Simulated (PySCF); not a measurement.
Electric field gradients and quadrupole coupling constants

fac-W(CS)3(CO)3, C6O3S3W (singlet state).
Geometry (PBE0-D3(BJ)/def2-SVP, Å), atoms numbered from 1 in this order:
```xyz
13
C6O3S3W angstrom
W     -0.0412   -0.0491   -0.0441
C     -0.0433   -0.0400    1.9819
S     -0.0175    0.0008    3.5285
C      0.0034   -0.0109   -2.1574
O      0.0507    0.0329   -3.2953
C      1.9844   -0.0284   -0.0045
S      3.5294    0.0210    0.0614
C     -2.1552   -0.0235   -0.0386
O     -3.2941    0.0120   -0.0139
C     -0.0242    1.9760   -0.0145
S      0.0204    3.5216    0.0417
C     -0.0115   -2.1630   -0.0276
O      0.0292   -3.3015    0.0045
```

Field gradients from the PBE0/pcSseg-1 (def2-TZVP on W) density (PySCF, non-relativistic but for the core potentials past Kr), principal values in atomic units, ordered |Vxx| ≤ |Vyy| ≤ |Vzz|:

```
atom      Vxx      Vyy      Vzz
  S3  -0.0964  -0.0986   0.1950
  O5   0.1663   0.1676  -0.3339
  S7  -0.0963  -0.0988   0.1951
  O9   0.1663   0.1675  -0.3338
 S11  -0.0968  -0.0984   0.1952
 O13   0.1664   0.1676  -0.3341
```

Question: Find the asymmetry η = (Vxx − Vyy)/Vzz and the couplings χ = eQV/h (234.96 MHz × Q in barn × V in au), with Q(33S) = −0.0678 b, Q(17O) = −0.0256 b.

Answer: 
```csv
atom,environment,nucleus,η,χzz (MHz),χxx (MHz),χyy (MHz)
S3,sulfur bonded to C,33S,0.01,-3.106,1.536,1.570
O5,oxygen bonded to C,17O,0.00,2.008,-1.000,-1.008
S7,sulfur bonded to C,33S,0.01,-3.107,1.534,1.573
O9,oxygen bonded to C,17O,0.00,2.008,-1.000,-1.008
S11,sulfur bonded to C,33S,0.01,-3.110,1.541,1.568
O13,oxygen bonded to C,17O,0.00,2.009,-1.001,-1.008
```

The gradient is axial or nearly so (η below 0.05) at S3, O5, S7, O9, S11 and O13. The tensor is traceless: Vxx + Vyy + Vzz = 0.

Question: What is Vzz at O5 in SI units (1 au = 9.71736 × 10²¹ V/m²)?

Answer: -0.3339 au = -3.244 × 10²¹ V/m².

Isolated species at its PBE0-D3(BJ)/def2-SVP geometry, gas phase. Atoms past krypton carry effective core potentials; spin–orbit coupling is left out. With so small a basis the couplings can be 20 % off.

Timing: the PBE0/pcSseg-1 W:def2-TZVP NMR shielding run behind this (13 atoms in its input) needed 82 s (wall time) on one thread of Intel Xeon 6975P-C, with a peak memory of 1.6 GiB. The host was shared, so the time is rough.
